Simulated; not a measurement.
Reactions of CH$_{4}$AlNO (`N=[C](O)[AlH2]`).

Program: an electronic-structure code. Geometries: PBE0-D4/def2-TZVP. ΔE: electronic, gas phase. CCSD(T)/CBS is the MP2 limit (def2-TZVPP, def2-QZVPP) plus CCSD(T) − MP2 in def2-TZVPP, frozen cores. This one scheme is used for every species. One conformer a species, not always the lowest.

**Question.** Order these by ΔE at CCSD(T)/CBS, lowest first. (Best estimate.)
A. `N=[C](O)[AlH2]` → `C1[NH][AlH][O]1`
B. `N=[C](O)[AlH2]` + CH₃NH₂ → `CNC(=N)O` + `[AlH3]`
C. `N=[C](O)[AlH2]` + `OP[SiH3]` → `O[P]([AlH2])[SiH3]` + `N=CO`
D. `N=[C](O)[AlH2]` → `[OH][Al]1[CH2][NH]1`
E. `N=[C](O)[AlH2]` + `CC(=N)O` → `C/C(O)=[N]\[AlH2]` + `N=CO`
F. `N=[C](O)[AlH2]` + `OB1CC1` → `[AlH2][O]B1CC1` + `N=CO`
G. `N=[C](O)[AlH2]` + CH₃OH → `COC(=N)O` + `[AlH3]`
H. `N=[C](O)[AlH2]` + H₂ → `N=[CH][AlH2]` + H₂O

**Answer.** A (-41.8 kcal/mol), F (-35.6 kcal/mol), D (-30.5 kcal/mol), E (-22.5 kcal/mol), C (-11.4 kcal/mol), H (-4.0 kcal/mol), B (+1.2 kcal/mol), G (+3.9 kcal/mol).

Largest T1 diagnostic: 0.015, for `N=[C](O)[AlH2]`.

Wall times of runs on species here: PBE0-D4/def2-TZVP vibrational analysis (15 runs), 0.15 s to 3.7 min each. They ran on 2 to 4 threads of various AMD EPYC, Arm Neoverse and Intel Xeon processors (where recorded). Some shared hosts; development build.
